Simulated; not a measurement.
Reactions of `[CH3][Al]([GaH2])[Br]`.

Computed with an electronic-structure code on PBE0-D4/def2-TZVP structures; ΔE is electronic, products minus reactants. CCSD(T)/CBS is the MP2 limit (def2-TZVPP, def2-QZVPP) plus CCSD(T) − MP2 in def2-TZVPP, frozen cores. This one scheme is used for every species, atoms too. Functionals use def2-TZVPP. No spin–orbit coupling; open shells (•) take unrestricted orbitals. Spin–orbit coupling would lower the free atoms: a little for Al, C; clearly for Br, Ga. For Br, Ga, Ge outer-core shells are correlated without core-valence functions, so the limit isn't a true one: a few kJ/mol of doubt a bond, and 10 to 20 or more in all where bonds break to atoms. Scalar relativity is left out up to krypton. One conformer a species, not always the lowest.

```
                                                                            reaction  ωB97M-V (kJ/mol)  HF/CBS(def2) (kJ/mol)  MP2/CBS(def2) (kJ/mol)
   `[CH3][Al]([GaH2])[Br]` + `[NH2][GeH3]` → `[CH3][Al]([NH2])[Br]` + `[GaH2][GeH3]`              -117                   -110                    -117
                          `[CH3][Al]([GaH2])[Br]` + H₂ → `[CH3][AlH][Br]` + `[GaH3]`                 4                    -19                      14
                    `[CH3][Al]([GaH2])[Br]` + H₂S → `[CH3][Al]([SH])[Br]` + `[GaH3]`               -94                    -96                     -98
           `[CH3][Al]([GaH2])[Br]` + `NB1CS1` → `[GaH2][NH]B1CS1` + `[CH3][AlH][Br]`               -28                    -35                     -39
         `[CH3][Al]([GaH2])[Br]` + `COCN` → `CO[CH2][GaH2]` + `[CH3][Al]([NH2])[Br]`               -88                    -86                    -102
                    `[CH3][Al]([GaH2])[Br]` + HCl → `[CH3][Al]([Cl])[Br]` + `[GaH3]`              -143                   -156                    -146
                               `[CH3][Al]([GaH2])[Br]` → Al• + Br• + C• + Ga• + 5 H•              2638                   2014                    2677
                   `[CH3][Al]([GaH2])[Br]` + NH₃ → `[CH3][Al]([NH2])[Br]` + `[GaH3]`               -75                    -82                     -74
`[CH3][Al]([GaH2])[Br]` + `C[SiH]1CN1` → `C[Si@H]1N[C@@H]1[GaH2]` + `[CH3][AlH][Br]`                24                     33                      12
                    `[CH3][Al]([GaH2])[Br]` + H₂O → `[CH3][Al]([OH])[Br]` + `[GaH3]`              -121                   -132                    -118
```

Task: Give the CCSD(T)/CBS values in the same order. (Estimate.)

Result: The calculation gave: -113, 14, -88, -31, -90, -136, 2661, -66, 21, -110 kJ/mol.

Largest T1 diagnostic: 0.018, for Al•.

Wall times of runs on species here (2 to 13 atoms): PBE0-D4/def2-TZVPP single point (20 runs), 0.05 to 6.5 s each on 2 to 4 threads, plus one NVIDIA H100 GPU for one of the runs; wB97M-V/def2-TZVPP single point (20 runs), 0.15 to 23 s each on 2 to 4 threads, plus one NVIDIA H100 GPU for one of the runs; MP2/def2-QZVPP single point (12 runs), 4.3 to 31 s each on 2 to 4 threads, plus one NVIDIA H100 GPU for 3 of the runs; PBE0-D4/def2-TZVP vibrational analysis (18 runs), 0.15 s to 3.4 min each on 2 to 4 threads, plus one NVIDIA H100 GPU for 2 of the runs. They ran on various AMD EPYC and Arm Neoverse processors (where recorded). Some hosts and some GPUs were shared, so the times are rough. The program was a development build.
